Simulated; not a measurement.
Starting geometry of a relaxation: Al(Me)(OSiH3), ligands placed rigidly round Al1: bent 120.

```xyz
10

Al     0.6005     0.0209    -1.2762
C      2.3649     0.0209    -0.2575
H      2.3738    -0.8437     0.4128
H      2.5555     0.9104     0.3473
H      3.2096    -0.0967    -0.9439
O     -0.8635     0.0209    -0.4310
Si    -2.2861    -0.0023     0.3811
H     -2.0623     0.6804     1.6549
H     -2.6326    -1.4112     0.5668
H     -3.2597     0.7002    -0.4545
```
Charge 0, spin multiplicity 2.

Question: Describe the outcome of relaxing it with PBE0/def2-TZVP, unrestricted.

Answer: After 37 energy evaluations the energy has fallen by 2.52 kcal/mol and the intended bonds are there, in a shape that is bent, 117°. The end point (C1, close to Cs): minimum.

Final geometry:
```xyz
10

Al     0.6382     0.2980    -1.1518
C      2.3920    -0.0393    -0.3260
H      2.4212    -1.0685     0.0462
H      2.5196     0.6310     0.5303
H      3.2229     0.1096    -1.0167
O     -0.7252     0.0851    -0.1645
Si    -2.2529     0.0139     0.3859
H     -2.4195     0.9291     1.5468
H     -2.5740    -1.3719     0.8212
H     -3.2221     0.4128    -0.6717
```

At the end point <S²> = 0.75. Bonds are judged by distance (1.2 times the sum of covalent radii, 1.32 for bridging hydrogen, 1.5 where pieces are held stiffly; atoms across a flat four-ring of two O, N, S or halogen bridges, and doubly bridged s-block atoms, are not joined).
